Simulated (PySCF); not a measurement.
Spectroscopy problems

PySCF calculation with J couplings at B3LYP/pcJ-1 (spin–dipole term left out of most H,H and C,H couplings), NMR shieldings at PBE0/pcSseg-1/GIAO and GFN2-xTB structure; one computed conformer, no solvent, one averaged value for each set of equivalent atoms, non-relativistic Hamiltonian.

Shifts are taken against calculated references (same method and geometry level): $^{1}$H, $^{13}$C vs TMS. Multiplet labels drop J under 1 Hz and among equivalent protons, and merge close values. Unscaled 3J(H,H) run several per cent high. Where no couplings were computed, multiplicities follow the n + 1 count of equivalent neighbours, and m marks all less simple cases (inequivalent or close neighbours, rings, F or P nearby). Shifts are as computed. Against solution values, carbons near 30 ppm lie about +3 ppm off and those near 130 ppm about +5 ppm. Of 1211 compounds with measured shifts, 218 miss one by over three times the rms of a fit or turn the order of signals round; such compounds aren't used in these exercises.

(1) C6H11ClOSi. $^{1}$H NMR (400 MHz, computed): δ 5.14 (d, 1H), 3.49 (s, 3H), 3.15 (m, 1H), 2.08 (s, 3H), 1.42 (d, 3H). $^{13}$C{$^{1}$H} NMR (computed): δ 114.5 (C), 85.0 (C), 76.9 (CH), 59.4 (CH3), 12.8 (CH3), 5.8 (CH3). Give a structure.

(2) C4H4N2. $^{1}$H NMR (400 MHz, computed): δ 3.31 (q, J = 8.1 Hz, 1H), 1.72 (d, J = 8.1 Hz, 3H). $^{13}$C{$^{1}$H} NMR (computed): δ 119.1 (C), 20.5 (CH3), 15.3 (CH). Identify the compound.

Results:

(1) SMILES C(C)#C[Si@@H](Cl)[C@H](C)OC. The formula gives 2 degrees of unsaturation (no ring in the answer). 6 carbon signals for 6 carbons: no two carbons are equivalent. Carbon types of the structure: 2 × C, 1 × CH, 3 × CH3, leaving 1 H on heteroatoms. δC 114.5, 85.0: alkyne carbon. δC 76.9: sp3 CH bonded to O and Si; deshielded by the electronegative neighbour. δC 5.8: propargylic methyl carbon; aliphatic region, no heteroatom directly attached. δH 3.49: hydrogen on a methyl carbon bonded to O; its carbon carries O, an electronegative neighbour.

This is the structure that produced the data.

(2) `CC(C#N)C#N`. Rings plus π bonds: 4 (no ring in the answer). 3 carbon signals for 4 carbons: some carbons are equivalent by symmetry or fast rotation. Carbon types of the structure: 2 × C, 1 × CH, 1 × CH3, which accounts for all hydrogens. δC 119.1: nitrile carbon; C≡N carbons fall here, among the sp2 signals but without a proton. δC 20.5: methyl carbon; a saturated carbon with 1 carbon neighbour and no heteroatom attached. δC 15.3: sp3 CH α to a nitrile; a saturated carbon with 3 carbon neighbours and no heteroatom attached. δH 3.31: hydrogen on an sp3 CH α to a nitrile. The protons at 1.72 and 3.31 share a coupling of 8.1 Hz (vicinal).

The shifts were computed for this structure.

Wall times: B3LYP/pcJ-1 indirect spin-spin coupling (10 atoms), 16 s; PBE0/pcSseg-1 NMR shielding (2 runs, 10 to 20 atoms), 6.8 to 46 s each. They ran on one thread of Arm Neoverse V1 (where recorded). This isn't a like-for-like benchmark. Some hosts were shared with other jobs, which can slow a run.
